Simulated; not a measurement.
Abridged output of a molecular run:

```
Functional definition: HF
1963 factors; integrals over basis functions are off by at most 9.9e-4 eV
mean field evaluation 1: about -44609.0070 eV, gradient 7.3e1 eV
mean field evaluation 2: about -44609.4668 eV, gradient 7.4e1 eV
mean field evaluation 4: about -44620.0260 eV, gradient 9.9e0 eV
mean field evaluation 8: about -44620.2649 eV, gradient 1.4e0 eV
mean field evaluation 16: about -44620.2766 eV, gradient 2.4e-6 eV
mean field -44620.27662261 eV, -1639.7649211712 hartree, gradient 2.6e-6 eV, S^2 0.000000; 0 other end points of the search recorded, 0 dependent functions left out; unrestricted orbitals would lower it
18 core orbitals not correlated: weight in the atoms' cores, before any rotation towards them, 1.000 or more for the frozen orbitals, at most 0.000 for the correlated occupied ones
reference -44620.27662261 eV, -1639.7649211712 hartree; 27, 27 occupied and 272, 272 virtual orbitals, 1963 factors
second order -49.85554785 eV of doubles, -0.00000000 eV of singles
cycle   1  -45.97170210 eV  change     3.9e0 eV  update   3.4e-1
cycle   2  -48.28390060 eV  change    -2.3e0 eV  update   2.6e-1
cycle   3  -48.80468191 eV  change   -5.2e-1 eV  update   5.0e-2
cycle   4  -48.86082162 eV  change   -5.6e-2 eV  update   2.5e-2
cycle   5  -48.83419138 eV  change    2.7e-2 eV  update   8.4e-3
cycle   6  -48.83266166 eV  change    1.5e-3 eV  update   4.4e-3
cycle   7  -48.83225539 eV  change    4.1e-4 eV  update   2.2e-3
cycle   8  -48.83186448 eV  change    3.9e-4 eV  update   9.1e-4
cycle   9  -48.83150318 eV  change    3.6e-4 eV  update   5.0e-4
cycle  10  -48.83205136 eV  change   -5.5e-4 eV  update   2.4e-4
cycle  11  -48.83200655 eV  change    4.5e-5 eV  update   1.6e-4
cycle  12  -48.83162398 eV  change    3.8e-4 eV  update   8.6e-5
cycle  13  -48.83183687 eV  change   -2.1e-4 eV  update   4.9e-5
cycle  14  -48.83170648 eV  change    1.3e-4 eV  update   2.7e-5
cycle  15  -48.83171298 eV  change   -6.5e-6 eV  update   1.4e-5
perturbative correction -2.79985374 eV, -0.1028927272 hartree
Total energy: -44671.90818933 eV, -1641.6623462511 hartree
```

Its atoms:

```xyz
10

C     0.177    0.799    1.562
N    -0.015    0.135    0.334
Mo   -0.187   -0.624   -1.142
F    -1.751   -1.620   -0.988
Cl    0.906   -2.616   -0.817
Cl   -1.461    0.869   -2.332
Cl    1.659    0.145   -2.256
H     1.103    1.380    1.522
H    -0.668    1.468    1.749
H     0.240    0.063    2.368
```

Task: Which basis set was used?
A. cc-pV(D+d)Z
B. def2-SVPD
C. def2-TZVPP
D. def2-QZVPP

Result: C. It gives 317 functions.

Task: Write the keys of the input that set method, charge and spin (a neutral closed shell needs none for the last two).

Result: 
```yaml
correlation: {method: ccsd_t}
```

Wall-clock times of runs on this molecule (10 atoms): CCSD(T)/def2-SVP single point, 13 s; CCSD(T)/def2-TZVPP single point, 22 s. They ran on one NVIDIA H100 GPU, with 2 threads of AMD EPYC 7R13. The hosts and some GPUs were shared, so the times are rough. The program was a development build.
